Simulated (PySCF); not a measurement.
Labels have come off several samples. The candidates:

A. 2-chlorobenzoyl chloride (SMILES C1(Cl)=CC=CC=C1C(=O)Cl)
B. `C=Cc1c(C)nnn1C`
C. `InChI=1S/C6H6Cl2Si/c1-4-3-6(5(4)2)9(7)8/h3,9H,1-2H2`
D. `CCc1ncc(C)nn1`

Spectrum 1. ¹³C{¹H} NMR (computed): δ 146.7 (C), 137.2 (C), 129.1 (CH), 122.0 (CH2), 34.9 (CH3), 16.6 (CH3).

Spectrum 2. ¹³C{¹H} NMR (computed): δ 167.8 (CH), 162.9 (C), 155.3 (C), 154.8 (C), 105.7 (CH2), 102.8 (CH2).

Spectrum 3. ¹³C{¹H} NMR (computed): δ 172.2 (C), 152.0 (C), 144.4 (CH), 141.3 (CH), 138.0 (CH), 132.0 (C), 131.7 (CH).

Spectrum 4. ¹³C{¹H} NMR (computed): δ 176.0 (C), 161.4 (C), 153.9 (CH), 36.5 (CH2), 22.0 (CH3), 18.7 (CH3).

Single conformer, equivalent nuclei averaged, relativity neglected, in vacuum. GFN2-xTB geometry; NMR shieldings at PBE0/pcSseg-1/GIAO; PySCF.

Chemical shifts δ = σref − σ; ¹³C (σref 186.93) against TMS, all at this level. Shifts are as computed. Against solution values, carbons near 30 ppm lie about +3 ppm off and those near 130 ppm about +5 ppm; carbons on Cl a further +6 ppm. Of 1211 compounds with measured shifts, 218 miss one by over three times the rms of a fit or turn the order of signals round; such compounds aren't used in these exercises. Carbons bonded to Cl come out too deshielded.

**Question.** Which spectrum belongs to which compound?

**Answer.** 1–B, 2–C, 3–A, 4–D.

- Spectrum 1 (B): 6 ¹³C signals; δC 129.1 is an alkene CH; δC 122.0 is a terminal =CH2 carbon.
- Spectrum 2 (C): 6 ¹³C signals; δC 162.9 is a fully substituted alkene carbon; δC 155.3 is a fully substituted alkene carbon.
- Spectrum 3 (A): 7 ¹³C signals; δC 138.0 is an aromatic CH; δC 131.7 is an aromatic CH.
- Spectrum 4 (D): 6 ¹³C signals; δC 153.9 is an aromatic CH next to a ring nitrogen; δC 36.5 is an sp3 CH2 on an aromatic ring.

Cost: 4 timed runs behind this (PBE0/pcSseg-1 NMR shielding; inputs of 14 to 18 atoms) needed 26 to 33 s of wall time each, on one thread of Arm Neoverse V2 or Intel Xeon 6975P-C (where recorded). Some hosts were shared, so the times are rough.
